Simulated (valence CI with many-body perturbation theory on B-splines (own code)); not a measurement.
**E1 line list for Th58+**

Method: configuration interaction combined with many-body perturbation theory (CI+MBPT): four valence electrons over a frozen Dirac-Fock core [Ar] 3d10, radial functions for each j: 11 s, 11 p, 10 d, 8 f, 5 g, 2 h, with the one-electron correlation potential Σ1 (screened to all orders), the two-electron term Σ2, the three-electron term Σ3, Breit, model QED; selected single and double excitations, second order for the rest, scaled by the run's own slope (own B-spline code, finite nucleus).

No measured spectrum was set against this ion. As an estimate, large intervals hold to a few tenths of a per cent, small ones and those within an open d or f shell to about a per cent. Among the levels kept, up to 430 cm⁻¹ of a level comes from second order outside the variational space, and about a tenth of that is noise between levels of different J, which matters for small intervals.

Lines 51 to 100 of 575 in falling wavelength, among levels below 92.846 Ry, chosen from the strongest by gf and those to the six lowest levels. Wavelengths and rates use the calculated energies. Electric multipoles are in the length gauge, E1 and E2 with the static RPA response of the core. Weak lines are less certain than strong ones. Lines between different terms over intervals too small for the method are left out, as are lines whose strength nearly cancels. Where a level lies close to another of its J and parity, the split of strength between their lines is uncertain. The highest levels of a list are the least certain.

Levels are named by their leading jj configuration (3d3/2^4 stands for four electrons in 3d with j = 3/2), which in mixed levels can hold well under half, so a name can repeat and another be missing. Letters in brackets count levels of one name in rising energy.

| λ vac (nm) | Upper | Lower | A (s⁻¹) | S (a.u.) |
| --- | --- | --- | --- | --- |
| 8.371 | (4s 4p1/2^2 4d5/2) J=2 | (4s^2 4p1/2 4d5/2) J=3 | 5.72e+10 | 8.27e-02 |
| 8.308 | (4s 4p1/2 4p3/2 4d5/2) J=3 [d] | (4s^2 4p3/2 4d5/2) J=3 | 3.38e+10 | 6.69e-02 |
| 8.273 | (4s 4p1/2 4p3/2 4f7/2) J=3 [d] | (4s^2 4p3/2 4f7/2) J=4 [b] | 4.34e+10 | 8.49e-02 |
| 8.266 | (4s 4p1/2 4p3/2 4f7/2) J=4 [c] | (4s^2 4p3/2 4f7/2) J=3 | 1.88e+10 | 4.71e-02 |
| 8.250 | (4p1/2^2 4d3/2^2) J=2 | (4s 4p1/2 4d3/2^2) J=3 | 7.77e+10 | 1.08e-01 |
| 8.216 | (4s 4p1/2 4p3/2 4f7/2) J=5 [d] | (4s^2 4p3/2 4f7/2) J=5 | 3.45e+10 | 1.04e-01 |
| 8.192 | (4s 4p1/2 4p3/2 4d5/2) J=4 [b] | (4s^2 4p3/2 4d5/2) J=4 | 1.84e+10 | 4.50e-02 |
| 8.168 | (4p1/2^2 4p3/2 4d5/2) J=2 | (4s 4p1/2 4p3/2 4d5/2) J=3 [b] | 3.79e+10 | 5.10e-02 |
| 8.162 | (4s 4p1/2 4p3/2 4d5/2) J=2 [d] | (4s^2 4p3/2 4d5/2) J=3 | 4.53e+10 | 6.07e-02 |
| 8.151 | (4s 4p1/2 4p3/2 4f7/2) J=4 [d] | (4s^2 4p3/2 4f7/2) J=5 | 4.56e+10 | 1.10e-01 |
| 8.133 | (4p1/2^2 4p3/2 4d5/2) J=3 | (4s 4p1/2 4p3/2 4d5/2) J=4 [c] | 4.05e+10 | 7.53e-02 |
| 8.060 | (4s 4p1/2 4p3/2 4f7/2) J=3 [c] | (4s^2 4p3/2 4f7/2) J=4 [a] | 3.91e+10 | 7.06e-02 |
| 8.040 | (4s 4p1/2^2 4p3/2) J=1 | (4s^2 4p1/2 4p3/2) J=2 | 7.22e+10 | 5.55e-02 |
| 7.947 | (4p1/2 4p3/2^3) J=1 | (4s 4p3/2^3) J=2 | 7.12e+10 | 5.29e-02 |
| 7.913 | (4s 4p1/2 4p3/2^2) J=2 [b] | (4s^2 4p3/2^2) J=2 | 4.20e+10 | 5.13e-02 |
| 7.906 | (4p1/2 4p3/2^3) J=2 | (4s 4p3/2^3) J=2 | 4.18e+10 | 5.10e-02 |
| 7.867 | (4p1/2^2 4p3/2 4d5/2) J=2 | (4s 4p1/2 4p3/2 4d5/2) J=3 [a] | 4.54e+10 | 5.45e-02 |
| 7.864 | (4s 4p1/2 4p3/2 4d5/2) J=3 [c] | (4s^2 4p3/2 4d5/2) J=4 | 4.45e+10 | 7.48e-02 |
| 7.787 | (4p1/2^2 4p3/2^2) J=2 | (4s 4p1/2 4p3/2^2) J=3 | 9.18e+10 | 1.07e-01 |
| 7.762 | (4s 4p1/2 4p3/2 4d5/2) J=4 [c] | (4s^2 4p3/2 4d5/2) J=4 | 2.07e+10 | 4.31e-02 |
| 7.758 | (4s 4p1/2^2 4p3/2) J=1 | (4s^2 4p1/2 4p3/2) J=1 | 2.05e+10 | 1.42e-02 |
| 7.755 | (4p1/2^2 4p3/2 4d5/2) J=4 | (4s 4p1/2 4p3/2 4d5/2) J=5 | 9.12e+10 | 1.89e-01 |
| 7.719 | (4s 4p1/2 4p3/2 4d3/2) J=2 [d] | (4s^2 4p3/2 4d3/2) J=3 | 5.29e+10 | 6.00e-02 |
| 7.709 | (4p1/2^2 4p3/2 4d5/2) J=3 | (4s 4p1/2 4p3/2 4d5/2) J=4 [b] | 4.36e+10 | 6.90e-02 |
| 7.645 | (4p1/2^2 4p3/2 4d3/2) J=3 | (4s 4p1/2 4p3/2 4d3/2) J=4 | 1.04e+11 | 1.60e-01 |
| 7.574 | (4p1/2^2 4p3/2 4d3/2) J=2 | (4s 4p1/2 4p3/2 4d3/2) J=3 [a] | 7.12e+10 | 7.64e-02 |
| 7.145 | (4p1/2^2 4p3/2 4d5/2) J=4 | (4s 4p1/2 4p3/2 4d5/2) J=4 [a] | 3.63e+10 | 5.88e-02 |
| 6.423 | (4s 4p1/2^2 4d3/2) J=1 | (4s 4p1/2^2 4p3/2) J=1 | 4.17e+10 | 1.64e-02 |
| 6.254 | (4s 4p1/2^2 4d3/2) J=2 | (4s 4p1/2^2 4p3/2) J=1 | 5.41e+09 | 3.27e-03 |
| 6.049 | (4s^2 4p1/2 4d3/2) J=2 | (4s^2 4p1/2 4p3/2) J=2 | 3.39e+10 | 1.85e-02 |
| 6.024 | (4s 4p1/2 4d3/2 4d5/2) J=4 [b] | (4s 4p1/2 4p3/2 4d5/2) J=4 [b] | 3.69e+10 | 3.58e-02 |
| 5.888 | (4s^2 4p1/2 4d3/2) J=2 | (4s^2 4p1/2 4p3/2) J=1 | 2.44e+09 | 1.23e-03 |
| 5.843 | (4s 4p1/2^2 4d3/2) J=1 | (4s 4p1/2^2 4p3/2) J=2 | 1.26e+10 | 3.71e-03 |
| 5.702 | (4s 4p1/2^2 4d3/2) J=2 | (4s 4p1/2^2 4p3/2) J=2 | 4.93e+10 | 2.25e-02 |
| 5.657 | (4s 4p1/2^2 4d5/2) J=2 | (4s^2 4p1/2 4d3/2) J=2 | 1.91e+09 | 8.52e-04 |
| 5.650 | (4s 4p1/2 4d3/2 4d5/2) J=5 | (4s 4p1/2 4p3/2 4d5/2) J=5 | 5.34e+10 | 5.23e-02 |
| 5.256 | (4s^2 4p1/2 4d3/2) J=1 | (4s^2 4p1/2 4p3/2) J=1 | 2.63e+10 | 5.65e-03 |
| 5.147 | (4s 4p1/2 4p3/2 4f7/2) J=4 [b] | (4s 4p1/2 4p3/2 4d5/2) J=4 [b] | 5.49e+10 | 3.33e-02 |
| 5.127 | (4s^2 4p3/2 4f7/2) J=2 | (4s^2 4p3/2 4d5/2) J=1 | 1.35e+11 | 4.48e-02 |
| 5.123 | (4s 4p1/2 4p3/2 4f7/2) J=2 [a] | (4s 4p1/2 4p3/2 4d5/2) J=1 [a] | 1.15e+11 | 3.81e-02 |
| 5.080 | (4s 4p1/2 4p3/2 4f7/2) J=4 [b] | (4s 4p1/2 4p3/2 4d5/2) J=3 [b] | 4.99e+10 | 2.90e-02 |
| 5.079 | (4s 4p1/2 4p3/2 4f7/2) J=2 [b] | (4s 4p1/2 4p3/2 4d5/2) J=1 [b] | 1.12e+11 | 3.62e-02 |
| 5.072 | (4s 4p1/2 4p3/2 4f7/2) J=5 [c] | (4s 4p1/2 4p3/2 4d5/2) J=4 [b] | 4.32e+10 | 3.06e-02 |
| 5.055 | (4s 4p1/2^2 4f7/2) J=3 | (4s 4p1/2^2 4d5/2) J=2 | 3.11e+11 | 1.39e-01 |
| 5.048 | (4s 4p1/2 4p3/2 4f7/2) J=3 [e] | (4s 4p1/2 4p3/2 4d5/2) J=2 [c] | 7.13e+10 | 3.17e-02 |
| 5.015 | (4s 4p1/2 4p3/2 4f7/2) J=3 [b] | (4s 4p1/2 4p3/2 4d5/2) J=2 [b] | 1.69e+11 | 7.35e-02 |
| 4.990 | (4s^2 4p1/2 4f7/2) J=4 | (4s^2 4p1/2 4d5/2) J=3 | 3.11e+11 | 1.71e-01 |
| 4.979 | (4s 4p1/2 4p3/2 4f7/2) J=3 [a] | (4s 4p1/2 4p3/2 4d5/2) J=2 [a] | 1.99e+11 | 8.47e-02 |
| 4.971 | (4s^2 4p1/2 4f7/2) J=3 | (4s^2 4p1/2 4d5/2) J=2 | 3.75e+11 | 1.59e-01 |
| 4.962 | (4s 4p1/2 4p3/2 4f7/2) J=4 [b] | (4s 4p1/2 4p3/2 4d5/2) J=3 [a] | 5.10e+10 | 2.77e-02 |

A run of the calculation behind this needed 2.7 min of wall time on one thread of Arm Neoverse V2. The host was shared with other jobs, which can slow a run.
